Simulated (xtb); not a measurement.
C$_{7}$H$_{8}$, charge -1, doublet, geometry from GFN2-xTB (a state made from the parent by changing its charge; the spin is typed, not shown lowest).

Here is a job for xtb.
```
$ xtb mol.xyz --gfn 2 --chrg -1 --uhf 1 --gbsa acetonitrile --json

# file mol.xyz
15

C     -2.41615025    -0.09423761    -0.00084847
C     -0.90462916    -0.03208013     0.01248811
C     -0.18097146    -1.20077251     0.17651586
C      1.27323905    -1.14762615     0.16375845
C      1.89363258     0.07121865    -0.01076607
C      1.18091207     1.24199321    -0.17367270
C     -0.27325447     1.18543425    -0.16052647
H     -2.85140215     0.85506076     0.31761786
H     -2.78313519    -0.88166934     0.66088217
H     -2.78714768    -0.30896622    -1.00851697
H     -0.68088180    -2.15518212     0.31436607
H      1.84419607    -2.06290847     0.29119789
H      2.98647873     0.11212851    -0.02001269
H      1.67974013     2.19709992    -0.31030067
H     -0.84451843     2.10085878    -0.28692584
```

Q: Predict the partial charges in atom order from GFN2-xTB with GBSA(acetonitrile) in xtb.

A: C1 -0.09, C2 -0.01, C3 -0.12, C4 -0.11, C5 -0.05, C6 -0.11, C7 -0.12, H8 0.00, H9 0.01, H10 0.00, H11 -0.08, H12 -0.09, H13 -0.08, H14 -0.09, H15 -0.08

Q: Give the total energy at the level GFN2-xTB with GBSA(acetonitrile).

A: -19.2378 Eh
